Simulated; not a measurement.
Species: Tb I. Configuration: [Xe] 4f7.5 5d1.5 6s2 (fractional occupations, a model configuration). Method: scalar-relativistic Kohn-Sham, r2SCAN, spin-polarised, spherical densities, finite nucleus; open shells are filled with parallel spins first (spin-orbit coupling, left out, can overturn this in heavy ions); meta-GGA in the generalised Kohn-Sham scheme; Fermi nuclear charge, rms radius 5.06 fm; computed with a radial shooting solver on a logarithmic mesh with Libxc functionals.

Unscreened Slater integrals over Kohn-Sham orbitals (eV). They are taken over the spin-up orbitals.

integral,value
"F0(5d,5d)",9.7764
"F2(5d,5d)",4.8325
"F4(5d,5d)",3.1126
"F0(5d,6s)",7.5035
"G2(5d,6s)",2.3483
"F0(5d,4f)",12.990
"F2(5d,4f)",2.9549
"F4(5d,4f)",1.4035
"G1(5d,4f)",1.3390
"G3(5d,4f)",1.0753
"G5(5d,4f)",0.81677
"F0(5d,5p)",11.904
"F2(5d,5p)",5.3466
"G1(5d,5p)",6.0779
"G3(5d,5p)",3.7098
"F0(6s,6s)",6.5555
"F0(6s,4f)",8.5739
"G3(6s,4f)",0.26594
"F0(6s,5p)",8.1990
"G1(6s,5p)",0.57477
"F0(4f,4f)",31.506
"F2(4f,4f)",14.951
"F4(4f,4f)",9.3769
"F6(4f,4f)",6.7452
"F0(4f,5p)",19.652
"F2(4f,5p)",6.7138
"G2(4f,5p)",3.3978
"G4(4f,5p)",2.6422
"F0(5p,5p)",16.304
"F2(5p,5p)",8.7640

Derived for the open shells (J is the average intra-shell exchange parameter used in DFT+U). 4f: F4/F2 = 0.627, F6/F2 = 0.451, J = (286 F2 + 195 F4 + 250 F6)/6435 = 1.211 eV. 5d: Racah B = F2/49 - 5 F4/441 = 0.06333 eV, C = 35 F4/441 = 0.2470 eV, C/B = 3.90, F4/F2 = 0.644, J = (F2 + F4)/14 = 0.5675 eV.

Cost: the run behind this took 0.24 s (wall time) on one thread (processor not recorded).
